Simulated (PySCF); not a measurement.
Isomers of CH9ClSi3.

All values: B3LYP/def2-SVPD (PySCF) at PBE0-D3(BJ)/def2-SVP geometries, gas phase, one conformer each. Core orbitals are frozen in the response; Δα² is half the sum of the squared differences of the principal polarisabilities.

Problem. Rank by dipole moment, lowest first.
A. `[SiH3]C([SiH3])([SiH3])Cl`
B. `[CH3:1][SiH2:2][SiH2:3][SiH2:4][Cl:5]` with C1–Si2–Si3–Si4 41°, Si2–Si3–Si4–Cl5 44°
C. `[CH3:1][SiH2:2][Si@H:3]([SiH3:4])[Cl:5]` with C1–Si2–Si3–Si4 -59°

Solution. A (1.20 D), B (1.51 D), C (2.43 D).

Problem. Rank by HOMO energy, highest first.
A. `[SiH3:1][SiH2:2][SiH2:3][CH2:4][Cl:5]` with Si1–Si2–Si3–C4 43°, Si2–Si3–C4–Cl5 52°
B. `[SiH3:1][CH:2]([SiH3:3])[SiH2:4][Cl:5]` with Si1–C2–Si4–Cl5 38°
C. `[SiH3]C([SiH3])([SiH3])Cl`
D. `[CH3:1][SiH2:2][SiH2:3][SiH2:4][Cl:5]` with C1–Si2–Si3–Si4 41°, Si2–Si3–Si4–Cl5 44°
E. `[CH3:1][SiH2:2][Si@H:3]([SiH3:4])[Cl:5]` with C1–Si2–Si3–Si4 -59°

Solution. E (-7.46 eV), D (-7.65 eV), A (-7.79 eV), C (-8.01 eV), B (-8.51 eV).

Problem. Rank by polarisability anisotropy Δα, lowest first.
A. `[CH3:1][SiH2:2][Si@H:3]([SiH3:4])[Cl:5]` with C1–Si2–Si3–Si4 -59°
B. `[SiH3:1][SiH2:2][SiH2:3][CH2:4][Cl:5]` with Si1–Si2–Si3–C4 43°, Si2–Si3–C4–Cl5 52°
C. `[SiH3]C([SiH3])([SiH3])Cl`
D. `[CH3:1][SiH2:2][SiH2:3][SiH2:4][Cl:5]` with C1–Si2–Si3–Si4 41°, Si2–Si3–Si4–Cl5 44°

Solution. C (0.23 Å³), B (3.18 Å³), D (3.54 Å³), A (4.49 Å³).

All values together:

```tsv
SMILES	μ (D)	HOMO (eV)	LUMO (eV)	α (Å³)	Δα (Å³)	ΔSCF removal energy (eV)
C[SiH2][SiH2][SiH2]Cl	1.51	-7.65	-0.88	17.07	3.54	9.55
C[SiH2][Si@H]([SiH3])Cl	2.43	-7.46	-1.07	17.34	4.49	9.35
[SiH3]C([SiH3])([SiH3])Cl	1.20	-8.01	-0.93	16.23	0.23	10.02
[SiH3][SiH2][SiH2]CCl	1.43	-7.79	-0.66	17.29	3.18	9.71
[SiH3]C([SiH3])[SiH2]Cl	1.57	-8.51	-0.44	15.97	4.42	10.39
```

Conformers: `[CH3:1][SiH2:2][SiH2:3][SiH2:4][Cl:5]` with C1–Si2–Si3–Si4 41°, Si2–Si3–Si4–Cl5 44°; `[CH3:1][SiH2:2][Si@H:3]([SiH3:4])[Cl:5]` with C1–Si2–Si3–Si4 -59°; `[SiH3:1][SiH2:2][SiH2:3][CH2:4][Cl:5]` with Si1–Si2–Si3–C4 43°, Si2–Si3–C4–Cl5 52°; `[SiH3:1][CH:2]([SiH3:3])[SiH2:4][Cl:5]` with Si1–C2–Si4–Cl5 38°.

Problem. By how much does the ΔSCF value exceed −ε(HOMO) over the species that have both?

Solution. By 1.88 to 2.01 eV, 1.92 eV on average, over 5 species.

Timing: 5 timed runs behind this (TDDFT B3LYP/def2-SVPD; inputs of 14 atoms) took 53 s to 5.5 min of wall time each (median 2.3 min), on one thread of various Arm Neoverse processors. The hosts were shared, so the times are rough.
